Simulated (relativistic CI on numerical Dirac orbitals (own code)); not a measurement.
Hs49+: q coefficients and field-shift factors

Method of calculation: Dirac-Coulomb-Breit CI, orbitals from a KLI potential per configuration, derivatives by finite differences, unscaled Slater integrals, QED left out (own radial code, finite nucleus).

Configurations in the expansion (outside the closed core [Ar] 3d10 4s2): 4p⁶4d¹⁰4f¹³, 4p⁶4d⁹4f¹⁴, 4p⁶4d¹⁰4f¹²5s, 4p⁶4d¹⁰4f¹¹5s², 4p⁶4d¹⁰4f¹²5p, 4p⁵4d¹⁰4f¹⁴, 4p⁶4d⁹4f¹³5s, 4p⁶4d¹⁰4f¹²5d. Levels of other configurations are missing.

With x = (α/α₀)² − 1 an excitation energy changes as ω = ω₀ + qx; K = 2q/ω₀ is the relative enhancement. Terms are leading LS components, so labels can repeat. The field-shift factor is F = δν/δ⟨r²⟩ for the transition from the lowest level.

Lowest level 4p⁶4d¹⁰4f¹³ ²F°7/2.

| Level | ω₀ (cm⁻¹) | q (cm⁻¹) | K | F (GHz/fm²) |
| --- | --- | --- | --- | --- |
| 4p⁶4d¹⁰4f¹³ ²F°5/2 | 248023 | 227400 | 1.83 | 71.5 |
| 4p⁶4d¹⁰4f¹²5s ⁴H13/2 | 3047962 | -4.19e+06 | -2.75 | 23900 |
| 4p⁶4d¹⁰4f¹²5s ²H11/2 | 3065695 | -4.178e+06 | -2.73 | 23800 |
| 4p⁶4d¹⁰4f¹²5s ⁴F9/2 | 3068421 | -4.189e+06 | -2.73 | 23900 |
| 4p⁶4d¹⁰4f¹²5s ²F7/2 | 3079883 | -4.181e+06 | -2.72 | 23900 |
| 4p⁶4d¹⁰4f¹²5s ²D5/2 | 3136229 | -4.183e+06 | -2.67 | 23900 |
| 4p⁶4d¹⁰4f¹²5s ²D3/2 | 3140082 | -4.178e+06 | -2.66 | 23900 |
| 4p⁶4d¹⁰4f¹²5s ⁴P1/2 | 3243094 | -4.172e+06 | -2.57 | 23900 |
| 4p⁶4d¹⁰4f¹²5s ⁴H11/2 | 3295813 | -3.958e+06 | -2.4 | 24000 |
| 4p⁶4d¹⁰4f¹²5s ⁴H9/2 | 3296940 | -3.957e+06 | -2.4 | 24000 |
| 4p⁶4d¹⁰4f¹²5s ⁴F7/2 | 3314854 | -3.959e+06 | -2.39 | 24000 |
| 4p⁶4d¹⁰4f¹²5s ²G9/2 | 3319328 | -3.955e+06 | -2.38 | 23900 |
| 4p⁶4d¹⁰4f¹²5s ⁴F5/2 | 3326503 | -3.954e+06 | -2.38 | 23900 |

At this charge energies of transitions that change n are usually good to better than 1 %, and those within a shell (Δn = 0) to a few per cent.
